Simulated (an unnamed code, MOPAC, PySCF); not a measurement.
C4H7Cl3Sn, SMILES `C=CC[CH2][Sn]([Cl])([Cl])[Cl]` (C–C–C–C torsion -116°, C–C–C–Sn torsion 180°), neutral singlet in the gas phase. In the def2 sets core potentials replace the inner electrons of Sn.

Cartesian coordinates (Å):
SMILES: [Cl][Sn]([CH2]CC=C)([Cl])[Cl]
```xyz
15

C     -2.8057    -0.0837    -0.5433
C     -1.8035    -0.4615     0.2506
C     -0.4880     0.2476     0.3621
C      0.6625    -0.6391    -0.1125
Sn     2.5328     0.3848     0.0473
Cl     2.9550     0.9798     2.2701
Cl     2.4765     2.3781    -1.1757
Cl     4.3735    -0.8400    -0.7052
H     -3.7424    -0.6453    -0.5876
H     -2.7285     0.8080    -1.1741
H     -1.9182    -1.3625     0.8669
H     -0.3136     0.5420     1.4121
H     -0.5177     1.1780    -0.2279
H      0.5538    -0.9280    -1.1690
H      0.7635    -1.5581     0.4860
```
Charge 0, multiplicity 1.

All levels are single points at this geometry (PBE0-D3(BJ)/def2-SVP); Pople sets use spherical d functions. Orbital energies aren't observables, and empty levels follow the basis.

```json
[
 {"level": "B3LYP-D3(BJ)/def2-TZVP in the unnamed code", "HOMO (eV)": "-7.73", "LUMO (eV)": "-2.53", "gap (eV)": "5.20", "dipole (D)": "3.84", "vertical IE, Delta-SCF (eV)": "9.65"},
 {"level": "CAM-B3LYP-D3(BJ)/def2-TZVP in the unnamed code", "HOMO (eV)": "-9.26", "LUMO (eV)": "-1.26", "gap (eV)": "8.01", "dipole (D)": "3.81", "vertical IE, Delta-SCF (eV)": "–"},
 {"level": "PBE-D3(BJ)/def2-TZVP in the unnamed code", "HOMO (eV)": "-6.86", "LUMO (eV)": "-3.14", "gap (eV)": "3.72", "dipole (D)": "3.79", "vertical IE, Delta-SCF (eV)": "9.30"},
 {"level": "B3LYP/6-31G* (LANL2DZ on Sn) in PySCF", "HOMO (eV)": "-7.51", "LUMO (eV)": "-2.49", "gap (eV)": "5.02", "dipole (D)": "4.38", "vertical IE, Delta-SCF (eV)": "9.64"},
 {"level": "PBE/6-31G* (LANL2DZ on Sn) in PySCF", "HOMO (eV)": "-6.63", "LUMO (eV)": "-3.13", "gap (eV)": "3.49", "dipole (D)": "4.37", "vertical IE, Delta-SCF (eV)": "–"},
 {"level": "HF/6-31G* (LANL2DZ on Sn) in PySCF", "HOMO (eV)": "-10.30", "LUMO (eV)": "1.12", "gap (eV)": "11.43", "dipole (D)": "4.70", "vertical IE, Delta-SCF (eV)": "8.76"},
 {"level": "AM1 in MOPAC", "HOMO (eV)": "-10.34", "LUMO (eV)": "-2.75", "gap (eV)": "7.59", "dipole (D)": "4.22", "vertical IE, Delta-SCF (eV)": "–"},
 {"level": "PM3 in MOPAC", "HOMO (eV)": "-10.74", "LUMO (eV)": "-3.08", "gap (eV)": "7.66", "dipole (D)": "4.19", "vertical IE, Delta-SCF (eV)": "–"},
 {"level": "PM6 in MOPAC", "HOMO (eV)": "-10.59", "LUMO (eV)": "-2.22", "gap (eV)": "8.36", "dipole (D)": "3.82", "vertical IE, Delta-SCF (eV)": "–"},
 {"level": "PM7 in MOPAC", "HOMO (eV)": "-10.56", "LUMO (eV)": "-1.54", "gap (eV)": "9.01", "dipole (D)": "3.48", "vertical IE, Delta-SCF (eV)": "–"}
]
```

The unnamed code is a quantum-chemistry and plane-wave program.
